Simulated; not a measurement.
Reactions of C2H5NOSi (`CO[SiH]1C=N1`).

Computed with an electronic-structure code on PBE0-D4/def2-TZVP structures; ΔE is electronic, products minus reactants. CCSD(T)/CBS adds triple-zeta CCSD(T) − MP2 to the extrapolated MP2 energy (def2 sets, frozen cores). This one scheme is used for every species. Functionals use def2-TZVPP. For Br outer-core shells are correlated without core-valence functions, which leaves a few kJ/mol of doubt a bond. Scalar relativity is left out up to krypton. Each species was taken in one conformer, which may not be the lowest.

```tsv
reaction	B2PLYP (kcal/mol)	PBE0-D4 (kcal/mol)	PBE-D4 (kcal/mol)
`CO[SiH]1C=N1` + `CBr` → `Br[SiH]1C=N1` + `COC`	6.8	4.2	3.7
`CO[SiH]1C=N1` + `[NH2][AlH2]` → `C[NH][AlH2]` + `O[SiH]1C=N1`	-4.0	-4.7	-4.6
`CO[SiH]1C=N1` + `[F][Al]([SiH3])[Cl]` → `C[SiH2][Al]([F])[Cl]` + `O[SiH]1C=N1`	-22.8	-23.7	-23.3
`CO[SiH]1C=N1` + `FC[SiH2]CBr` → `BrC[SiH]1C=N1` + `CO[SiH2]CF`	0.6	0.9	0.4
`CO[SiH]1C=N1` + `N[Si]Br` → `N[SiH]1C=N1` + `CO[Si]Br`	-0.9	-0.7	-1.1
`CO[SiH]1C=N1` + `N=CCF` → `N=C[SiH]1C=N1` + `COCF`	27.4	26.0	23.5
```

Q: Give the CCSD(T)/CBS values in the same order. (Estimate.)

A: Computed: 6.2, -4.5, -24.0, 0.9, -0.8, 27.9 kcal/mol.

Largest T1 diagnostic: 0.016, for `N=C[SiH]1C=N1`.

Wall-clock times of runs on species here (5 to 12 atoms): PBE-D4/def2-TZVPP single point (18 runs), 1.1 to 4.2 s each; PBE0-D4/def2-TZVP vibrational analysis (13 runs), 26 s to 2.8 min each. They ran on 2 to 4 threads of various AMD EPYC, Arm Neoverse and Intel Xeon processors (where recorded). Some hosts were shared, so the times are rough. The program was a development build.
